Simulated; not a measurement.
Total energies of `BCBS`.

Z-matrix (Å, degrees):
```
C
B 1 1.565
B 1 1.551 2 104.4
H 1 1.091 2 112.7 3 123.9
H 1 1.098 2 105.3 3 -114.3
S 2 1.778 1 124.7 3 -101.6
H 2 1.195 1 121.6 3 75.9
H 3 1.197 1 120.9 2 105.2
H 3 1.197 1 120.3 2 -72.1
H 6 1.346 2 98.9 1 -1.3
```

The species carries charge 0 and has multiplicity 1. All single points use the PBE0-D4/def2-TZVP geometry. It is one conformer, not always the lowest. Basis def2-TZVPP.

RPA on PBE orbitals: Hartree–Fock energy of these orbitals -488.27585 Eh, correlation -0.99471 Eh (frozen core).

```json
{"functional": "LDA (SPW92)", "energy without D4 (Eh)": "-487.30114", "D4 term (kJ/mol)": "–"}
{"functional": "PBE", "energy without D4 (Eh)": "-489.33283", "D4 term (kJ/mol)": "-18.0"}
{"functional": "revPBE", "energy without D4 (Eh)": "-489.55602", "D4 term (kJ/mol)": "-56.3"}
{"functional": "r2SCAN", "energy without D4 (Eh)": "-489.56697", "D4 term (kJ/mol)": "-4.4"}
{"functional": "B97M-V", "energy without D4 (Eh)": "-489.58250", "D4 term (kJ/mol)": "–"}
{"functional": "B3LYP", "energy without D4 (Eh)": "-489.69269", "D4 term (kJ/mol)": "-29.0"}
{"functional": "r2SCAN0", "energy without D4 (Eh)": "-489.55947", "D4 term (kJ/mol)": "-5.2"}
{"functional": "BHLYP", "energy without D4 (Eh)": "-489.60675", "D4 term (kJ/mol)": "-21.6"}
{"functional": "CAM-B3LYP", "energy without D4 (Eh)": "-489.60612", "D4 term (kJ/mol)": "-15.4"}
{"functional": "PBE-QIDH", "energy without D4 (Eh)": "-489.29298", "D4 term (kJ/mol)": "–"}
```

Q: Give the same for BLYP, PBE0, r2SCANh, HSE06 (plane-wave form), LC-ωPBE, ωB97X-V, ωB97M-V, B2PLYP. (An estimate is asked.)

A: Computed: 
```csv
functional,energy without D4 (Eh),D4 term (kJ/mol)
BLYP,-489.59655,-39.9
PBE0,-489.39176,-15.2
r2SCANh,-489.56365,-4.7
HSE06 (plane-wave form),-489.37757,-14.1
LC-ωPBE,-489.47419,–
ωB97X-V,-489.57588,–
ωB97M-V,-489.57618,–
B2PLYP,-489.43517,–
```

B3LYP takes the VWN-RPA correlation (the form of Gaussian; ORCA's B3LYP/G). HSE06 is the plane-wave form, built on full-range PBE exchange. The double hybrids freeze the cores in their second-order part.

LC-ωPBE has ω = 0.4 bohr⁻¹.

Wall-clock times of runs on this molecule (10 atoms): PBE0-D4/def2-TZVPP single point, 9.6 s; LC-wPBE/def2-TZVPP single point, 12 s; B97M-V/def2-TZVPP single point, 24 s; wB97M-V/def2-TZVPP single point, 32 s; PBE0-D4/def2-TZVP relaxation, 5.3 min; PBE0-D4/def2-TZVP vibrational analysis, 5.5 min. They ran on 2 threads of Intel Xeon at 2.5 GHz. The hosts were shared, so the times are rough. The program was a development build.
